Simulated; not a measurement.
All-electron atom: Ag in [Kr] 4d10 5s1.

Calculated with a radial shooting solver on a logarithmic mesh with Libxc functionals: Dirac Kohn-Sham, PBE, spin-unpolarised, spherical densities, finite nucleus; Fermi nuclear charge, rms radius 4.5454 fm.

Energy parts (hartree):
part                        energy
total                  -5317.13068
kinetic                 5564.29950
electron-nucleus      -12894.80403
Hartree                 2162.81285
exchange-correlation    -149.43900

Orbitals (lengths in bohr, moments of r in powers of bohr; <r^-3> diverges for s and p1/2):
orbital  occ.  eigenvalue (hartree)  <r^-3>     <r^2>   <1/r>      <r^4>
1s1/2       2             -930.2836       -  0.001308   49.44  4.451e-06
2s1/2       2             -136.9362       -   0.02140   11.39  0.0007902
2p1/2       2             -127.2547       -   0.01600   11.37  0.0005147
2p3/2       4             -120.8116    3495   0.01732   10.68  0.0005933
3s1/2       2             -25.10541       -    0.1553   3.983    0.03701
3p1/2       2             -21.25384       -    0.1507   3.889    0.03667
3p3/2       4             -20.11676   627.2    0.1598   3.722    0.04107
3d3/2       4             -13.29882   96.35    0.1409   3.557    0.03725
3d5/2       6             -13.06984   90.69    0.1436   3.514    0.03862
4s1/2       2              -3.49082       -    0.9435   1.520      1.345
4p1/2       2              -2.28009       -     1.101   1.397      1.928
4p3/2       4              -2.09326   102.9     1.174   1.343      2.202
4d3/2       4              -0.28600   8.912     2.449  0.9795      13.83
4d5/2       6              -0.26554   8.224     2.551  0.9623      15.24
5s1/2       1              -0.16191       -     11.72  0.4065      244.3
5p1/2       0              -0.02991       -     32.67  0.2521       2250

The highest occupied level is 5s1/2 at -4.406 eV. The electron density at the nucleus is 1.457e+05 e/bohr^3. The density falls to 0.001 e/bohr^3 at r = 4.26 bohr. For comparison, the ionisation energy in NIST's Atomic Spectra Database is 7.576 eV (measured). In exact Kohn-Sham theory the highest level is minus the ionisation energy, but local and semilocal functionals leave it too shallow, through self-interaction and a potential that decays too fast; potentials with the right tail come closer.

Beside tabulated values, note that spin-unpolarised runs miss the spin-polarisation part of the exchange energy of open shells.

Timing: the run behind this took 0.1 s (wall time) on one thread (processor not recorded).
